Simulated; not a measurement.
`BCBC` + H₂S → `BCBS` + CH₄ at 400 K and 1 bar (ligand exchange at a B–C bond).

Program: an electronic-structure code. Geometries: PBE0-D4/def2-TZVP. ΔE: electronic, gas phase. CCSD(T)/CBS is the MP2 limit (def2-TZVPP, def2-QZVPP) plus CCSD(T) − MP2 in def2-TZVPP, frozen cores. This one scheme is used for every species. One conformer a species, not always the lowest.

```json
{"species": "`BCBC`", "CCSD(T)/CBS energy (Eh)": "-130.49141", "H − E (kJ/mol)": "283.4", "S (J/(mol·K))": "358.7"}
{"species": "H₂S", "CCSD(T)/CBS energy (Eh)": "-398.97279", "H − E (kJ/mol)": "53.4", "S (J/(mol·K))": "215.9"}
{"species": "`BCBS`", "CCSD(T)/CBS energy (Eh)": "-489.03837", "H − E (kJ/mol)": "213.8", "S (J/(mol·K))": "354.3"}
{"species": "CH₄", "CCSD(T)/CBS energy (Eh)": "-40.46206", "H − E (kJ/mol)": "131.3", "S (J/(mol·K))": "197.2"}
```

H − E and S are ideal-gas, rigid-rotor, harmonic terms from PBE0-D4/def2-TZVP, for one conformer and one mirror image of each species. 1 Eh = 2625.50 kJ/mol, R = 8.31446 J/(mol·K).

By hand: ΔE, ΔH, ΔS and ΔG.

ΔE = (-489.03837) + (-40.46206) − (-130.49141) − (-398.97279) = -0.03623 Eh = -95.1 kJ/mol. Δ(H − E) = 213.8 + 131.3 − 283.4 − 53.4 = 8.3, so ΔH = -86.8 kJ/mol. ΔS = 354.3 + 197.2 − 358.7 − 215.9 = -23.1 J/(mol·K). ΔG = -86.8 − 400 × (-23.1)/1000 = -77.6 kJ/mol.

By hand: the equilibrium constant, and the temperature at which ΔG would vanish if ΔH and ΔS stayed fixed.

log₁₀ K = −ΔG/(RT ln 10) = 10.1. ΔG = 0 at ΔH/ΔS = 3758 K, far beyond where these terms or the molecules hold.

ΔH outweighs TΔS. A doubt of 5 kJ/mol in ΔE shifts log₁₀ K by 0.7 here. Other conformers and mirror images would add mixing entropy, several J/(mol·K) or more a flexible species. Modes under 60 cm⁻¹, often nearly free rotors, make the harmonic entropy too high. These are equilibria of isolated gas molecules and say nothing of rates. Largest T1 diagnostic: 0.014 (customary marks: 0.02 for closed shells, 0.045 for open ones).

Wall-clock times of runs on species here (3 to 12 atoms): PBE0-D4/def2-TZVPP single point (4 runs), 0.25 to 9.6 s each; CCSD(T)/def2-QZVPP single point (2 runs), 4.8 to 8 s each; PBE0-D4/def2-TZVP relaxation (4 runs), 0.6 s to 5.3 min each; MP2/def2-QZVPP single point (2 runs), 34 to 55 s each; CCSD(T)/def2-TZVPP single point (4 runs), 0.3 s to 8.6 min each; PBE0-D4/def2-TZVP vibrational analysis (4 runs), 1.7 s to 5.5 min each. They ran on 2 threads of Arm Neoverse V1 or Intel Xeon at 2.5 GHz (where recorded). Some hosts were shared with other jobs. The program was a development build.
